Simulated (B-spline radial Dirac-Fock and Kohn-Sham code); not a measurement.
## Md 6s: cross section and angular parameters

System: atomic mendelevium, configuration [Rn] 5f13 7s2; threshold 66.32 eV (orbital energy of the model). The computed values come from a radial B-spline solver: Dirac-Hartree-Slater photoionisation with a Latter tail; cross sections with all multipoles, angular parameters from the dipole term and its interference with E2.

For linearly polarised light dσ/dΩ = σ/(4π) [1 + β P₂(cos θ) + (δ + γ cos²θ) sin θ cos φ], with θ from the polarisation vector and φ the angle between the beam and the projection of the electron momentum on the plane normal to the polarisation.

```
hν (eV)  σ (kb)       β       γ
    100     148  -0.510   0.151
    156    54.9  -0.769  -0.062
    193    39.0  -0.566  -0.074
    222    31.8  -0.384  -0.050
    300    21.5   0.035   0.051
    367    16.8   0.303   0.145
    394    15.4   0.389   0.180
    400    15.2   0.406   0.188
    800    6.21   1.011   0.516
    807    6.14   1.017   0.520
    832    5.89   1.036   0.533
    955    4.87   1.116   0.586
   1070    4.15   1.176   0.624
   1410    2.79   1.300   0.699
 1486.9    2.58   1.321   0.709
   2750   0.997   1.505   0.718
   3250   0.762   1.542   0.680
   4040   0.536   1.585   0.609
   5490       ?       ?       ?
   5540   0.317   1.639   0.458
   6000   0.277   1.651   0.411
   7700   0.179   1.683   0.251
   8620   0.147   1.696   0.175
   9630   0.120   1.708   0.102
  11700  0.0848   1.727  -0.021
  12000  0.0810   1.729  -0.036
  13400  0.0661   1.739  -0.096
  13700  0.0634   1.740  -0.107
  15000  0.0535   1.747  -0.148
```

Problem. Give the values at 5490 eV.

Solution. σ = 0.322 kb, β = 1.637, γ = 0.463.
